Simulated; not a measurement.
**Abstraction of Cl: C2H7ClSi2 + MgCl → C2H7Si2 + MgCl2**

Gas-phase species: C2H7ClSi2 `C=C[SiH]([SiH3])Cl`, singlet; MgCl, doublet; C2H7Si2 `C=C[SiH][SiH3]`, doublet; MgCl2 `[Cl][Mg][Cl]`, singlet. A radical takes Cl: the energy is the difference in strength between the Si–Cl bond broken and the Mg–Cl bond made.

Shapes, held fixed at every level: PBE0-D4/def2-TZVP. Flexible molecules stand in one conformer, not always the lowest. Programs: an electronic-structure code. The zero-point and thermal change to 298 K, harmonic and unscaled (PBE0-D4/def2-TZVP), is -3.1 kJ/mol.

```
               level                    kind  ΔH(298 K) (kJ/mol) core time (sum over the molecules)
         HF/def2-SVP            Hartree–Fock               -36.1                                  –
    SPW92/def2-TZVPP                     LDA                -2.9                               11 s
   PBE-D4/def2-TZVPP                     GGA               -15.0                               20 s
r2SCAN-D4/def2-TZVPP                meta-GGA               -25.8                               36 s
 B3LYP-D4/def2-TZVPP           global hybrid               -17.5                               37 s
  PBE0-D4/def2-TZVPP           global hybrid               -13.2                               27 s
  wB97M-V/def2-TZVPP  range-separated hybrid               -16.9                               86 s
   B2PLYP/def2-TZVPP           double hybrid               -16.7                               43 s
```

B2PLYP/def2-TZVPP gives ΔH(298 K) = -16.7 kJ/mol; the levels span -36.1 to -2.9. The median of the levels is -16.8. No measured value is set beside it here. Spin contamination: C2H7Si2 (⟨S²⟩ up to 0.91). Open shells run unrestricted. Outer-core shells of Mg are correlated, in sets that cover them unevenly. Sets without diffuse functions underbind ionic bonds of s-block metals. Core time is wall time times threads, on shared x86 and Arm servers, and rough.

Run times: 36 timed runs behind this (inputs of 2 to 12 atoms) took 0.3 s to 2.4 min of wall time each (median 2.2 s), on 2 to 4 threads of Intel Xeon 6975P-C or Intel Xeon Platinum 8581C (where recorded). Among them: PBE-D4/def2-TZVPP single point (4 runs), 0.55 to 2.2 s each; B3LYP-D4/def2-TZVPP single point (4 runs), 0.75 to 4.4 s each; r2SCAN-D4/def2-TZVPP single point (4 runs), 1.2 to 3.9 s each; PBE0-D4/def2-TZVP vibrational analysis (4 runs), 5.5 s to 2.4 min each. The times give a sense of scale, and aren't a controlled comparison. Some hosts were shared with other jobs. The program was a development build.
